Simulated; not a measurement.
Reactions of H6NPSi2, SMILES `[SiH3]N1[SiH2]P1`.

Computed with an electronic-structure code on PBE0-D4/def2-TZVP structures; ΔE is electronic, products minus reactants. CBS: MP2 limit from def2 TZ/QZ plus the TZ coupled-cluster correction, frozen cores. This one scheme is used for every species, atoms too. Functionals use def2-TZVPP. No spin–orbit coupling; open shells (•) take unrestricted orbitals. Spin–orbit coupling would lower the free atoms: a little for Si. Elements past krypton have def2 core potentials. For Sn outer-core shells are correlated without core-valence functions, so the limit isn't a true one: a few kJ/mol of doubt a bond, and 10 to 20 or more in all where bonds break to atoms. Each species was taken in one conformer, which may not be the lowest.

| reaction | r2SCAN-D4 (kJ/mol) | MP2/CBS(def2) (kJ/mol) | CCSD/CBS(def2) (kJ/mol) |
| --- | --- | --- | --- |
| `[SiH3]N1[SiH2]P1` + `OC[SiH2]O` → `OC[SiH2]O[SiH3]` + `N1[SiH2]P1` | -36 | -33 | -38 |
| `[SiH3]N1[SiH2]P1` → 6 H• + N• + P• + 2 Si• | 3017 | 3029 | 2981 |
| `[SiH3]N1[SiH2]P1` + `FC1NCO1` → `FC1OCN1[SiH3]` + `N1[SiH2]P1` | 23 | 26 | 26 |
| `[SiH3]N1[SiH2]P1` + `[OH][Sn][O][SiH3]` → `[SiH3][O][Sn][O][SiH3]` + `N1[SiH2]P1` | -30 | -28 | -33 |
| `[SiH3]N1[SiH2]P1` + `N[SiH](N)Cl` → `N[SiH](Cl)N[SiH3]` + `N1[SiH2]P1` | 19 | 22 | 21 |
| `[SiH3]N1[SiH2]P1` + `[NH2][SnH]([OH])[F]` → `[NH2][SnH]([F])[O][SiH3]` + `N1[SiH2]P1` | -29 | -26 | -31 |
| `[SiH3]N1[SiH2]P1` + `OC(O)[SiH3]` → `OC([SiH3])O[SiH3]` + `N1[SiH2]P1` | -13 | -8 | -10 |
| `[SiH3]N1[SiH2]P1` → `N1[SiH2]P1` + `[SiH2]` | 325 | 334 | 306 |

Q: Give the CCSD(T)/CBS values in the same order. (Estimate.)

A: the program gave: -36, 3027, 25, -31, 20, -30, -10, 310 kJ/mol.

Largest T1 diagnostic: 0.016, for `[OH][Sn][O][SiH3]`.

Wall-clock times of runs on species here (3 to 13 atoms): PBE0-D4/def2-TZVPP single point (15 runs), 0.25 to 8 s each on 2 to 4 threads, plus one NVIDIA H100 GPU for one of the runs; PBE0-D4/def2-TZVP vibrational analysis (10 runs), 0.9 s to 3.1 min each on 2 to 4 threads, plus one NVIDIA H100 GPU for one of the runs. They ran on various AMD EPYC, Arm Neoverse and Intel Xeon processors (where recorded). Some hosts and some GPUs were shared with other jobs. The program was a development build.
